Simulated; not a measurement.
Program: an electronic-structure code. Geometries: PBE0-D4/def2-TZVP. ΔE: electronic, gas phase. CBS: MP2 limit from def2 TZ/QZ plus the TZ coupled-cluster correction, frozen cores. This one scheme is used for every species. Functionals use def2-TZVPP. B3LYP here is the variant with VWN-RPA as its local correlation; programs differ in this. One conformer a species, not always the lowest.

Reaction (formal exchange of groups at the Si–N bond): `N[Si](N)(N)O` + ethylene → `C=C[Si](N)(N)O` + NH₃

```json
{"level": "B3LYP-D4", "ΔE (kJ/mol)": "61.2", "difference from CCSD(T)/CBS": "-1.0"}
{"level": "ωB97X-V", "ΔE (kJ/mol)": "62.3", "difference from CCSD(T)/CBS": "0.1"}
{"level": "ωB97M-V", "ΔE (kJ/mol)": "62.7", "difference from CCSD(T)/CBS": "0.5"}
{"level": "HF/def2-TZVPP", "ΔE (kJ/mol)": "75.9", "difference from CCSD(T)/CBS": "13.7"}
{"level": "SCS-MP2/def2-TZVPP", "ΔE (kJ/mol)": "63.1", "difference from CCSD(T)/CBS": "0.9"}
{"level": "CCSD(T)/def2-TZVPP", "ΔE (kJ/mol)": "61.2", "difference from CCSD(T)/CBS": "-1.0"}
{"level": "HF/def2-QZVPP", "ΔE (kJ/mol)": "76.5", "difference from CCSD(T)/CBS": "14.3"}
{"level": "MP2/def2-QZVPP", "ΔE (kJ/mol)": "61.8", "difference from CCSD(T)/CBS": "-0.4"}
{"level": "MP2/CBS(def2)", "ΔE (kJ/mol)": "62.0", "difference from CCSD(T)/CBS": "-0.2"}
{"level": "CCSD/CBS(def2)", "ΔE (kJ/mol)": "65.1", "difference from CCSD(T)/CBS": "2.9"}
{"level": "CCSD(T)/CBS", "ΔE (kJ/mol)": "62.2", "difference from CCSD(T)/CBS": "0"}
```

Largest T1 diagnostic among the species: 0.011.

In def2-TZVPP, CCSD(T) changes the Hartree–Fock value by −14.6 kJ/mol (the triples alone add −2.9 kJ/mol) and MP2 changes it by −14.8 kJ/mol. The D4 term adds −4.7 kJ/mol with B3LYP and −3.0 kJ/mol with PBE0; it sums over pairs of atoms, weighted by their polarisabilities, and B3LYP, whose exchange is more repulsive, gets the larger term.

CCSD(T)/CBS has its own doubt, a few kJ/mol and more with outer-core shells, so smaller differences from it don't rank the levels.

Wall-clock times of runs on species here (4 to 14 atoms): PBE0-D4/def2-TZVPP single point (4 runs), 0.46 to 2.9 s each on 2 to 4 threads, plus one NVIDIA H100 GPU for one of the runs; PBE0-D4/def2-TZVP relaxation (4 runs), 2.4 to 42 s each on 2 to 4 threads, plus one NVIDIA H100 GPU for one of the runs. They ran on AMD EPYC 7R13 or Arm Neoverse V1. The hosts and some GPUs were shared, so the times are rough. The program was a development build.
